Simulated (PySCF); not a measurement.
Someone meant to run PySCF with CASSCF(4,3)/6-31G on H3BCl2Si (SMILES [SiH3]B(Cl)Cl), singlet, geometry from GFN2-xTB.

Input for PySCF:
```python
from pyscf import gto, scf, mcscf
import numpy

mol = gto.Mole()
mol.atom = '''
    B     0.04848020   -0.04441678    0.05135318
    Cl    1.68426399   -0.28184602   -0.43707775
    Cl   -0.43548422   -0.82696048    1.50774796
    Si   -1.20355113    1.06832501   -1.03147852
    H    -2.48823462    1.28286215   -0.36199629
    H    -1.49271844    0.44329993   -2.32656424
    H    -0.64098808    2.38908219   -1.32889964
'''
mol.basis = '6-31g'
mol.verbose = 4
mol.build()

mf = scf.RHF(mol)
mf.kernel()
mc = mcscf.CASSCF(mf, 3, 5)
mc.fix_spin_(ss=0.0)
mc.kernel()
occ = numpy.linalg.eigvalsh(mc.fcisolver.make_rdm1(mc.ci, mc.ncas, mc.nelecas))[::-1]
ss = mc.fcisolver.spin_square(mc.ci, mc.ncas, mc.nelecas)[0]
print('natural occupations', occ.round(4), ' <S^2>', round(ss, 4))
```

What the program printed (banner, timings and long lists left out):

```
******** <class 'pyscf.scf.hf.RHF'> ********
method = RHF
initial guess = minao
damping factor = 0
level_shift factor = 0
DIIS = <class 'pyscf.scf.diis.CDIIS'>
diis_start_cycle = 1
diis_space = 8
diis_damp = 0
SCF conv_tol = 1e-09
SCF conv_tol_grad = None
SCF max_cycles = 50
direct_scf = True
direct_scf_tol = 1e-13
Set gradient conv threshold to 3.16228e-05
Initial guess from minao.
init E= -1234.75885761281
  HOMO = -0.301226691132485  LUMO = 0.021340343874612  gap/eV = 8.77750
cycle= 1 E= -1234.1933902373  delta_E= 0.565  |g|= 0.395  |ddm|= 2.35
  HOMO = -0.454587424419904  LUMO = -0.0214466737458252  gap/eV = 11.78636
cycle= 2 E= -1234.25266690411  delta_E= -0.0593  |g|= 0.177  |ddm|= 0.962
  HOMO = -0.426915443808819  LUMO = 0.0438645093065495  gap/eV = 12.81058
cycle= 3 E= -1234.26360231003  delta_E= -0.0109  |g|= 0.0296  |ddm|= 0.336
  HOMO = -0.427560115860359  LUMO = 0.0470727559229893  gap/eV = 12.91542
cycle= 4 E= -1234.26426315669  delta_E= -0.000661  |g|= 0.00449  |ddm|= 0.12
  HOMO = -0.429482807890192  LUMO = 0.0456041992542584  gap/eV = 12.92778
cycle= 5 E= -1234.26427974295  delta_E= -1.66e-05  |g|= 0.00119  |ddm|= 0.021
  HOMO = -0.429236485751355  LUMO = 0.0458891926623832  gap/eV = 12.92883
cycle= 6 E= -1234.2642811195  delta_E= -1.38e-06  |g|= 0.000283  |ddm|= 0.00602
  HOMO = -0.429236706142057  LUMO = 0.0459180265941099  gap/eV = 12.92962
cycle= 7 E= -1234.26428120233  delta_E= -8.28e-08  |g|= 7.26e-05  |ddm|= 0.00109
  HOMO = -0.429236957011738  LUMO = 0.0459155879870834  gap/eV = 12.92956
cycle= 8 E= -1234.26428120728  delta_E= -4.95e-09  |g|= 1.79e-05  |ddm|= 0.000226
  HOMO = -0.429235727009751  LUMO = 0.0459134780367119  gap/eV = 12.92947
cycle= 9 E= -1234.26428120759  delta_E= -3.05e-10  |g|= 1.9e-06  |ddm|= 6.26e-05
  HOMO = -0.429235625389446  LUMO = 0.0459138089145967  gap/eV = 12.92947
Extra cycle  E= -1234.26428120759  delta_E= -5e-12  |g|= 6.61e-07  |ddm|= 5.53e-06
converged SCF energy = -1234.26428120759
Traceback (most recent call last):
  File "input.py", line 22, in <module>
  File "site-packages/pyscf/mcscf/mc1step.py", line 870, in kernel
  File "site-packages/pyscf/mcscf/casci.py", line 875, in check_sanity
  File "site-packages/pyscf/mcscf/casci.py", line 825, in ncore
AssertionError
```

### Question
Why isn't this the intended calculation, and what should change?

### Answer
The active electrons leave an odd number for the core. The run stops with an error: `AssertionError`. Mend: 4 active electrons.
```diff
 mf.kernel()
-mc = mcscf.CASSCF(mf, 3, 5)
+mc = mcscf.CASSCF(mf, 3, 4)
 mc.fix_spin_(ss=0.0)
```
The mended run converges to -1234.27465 Eh.
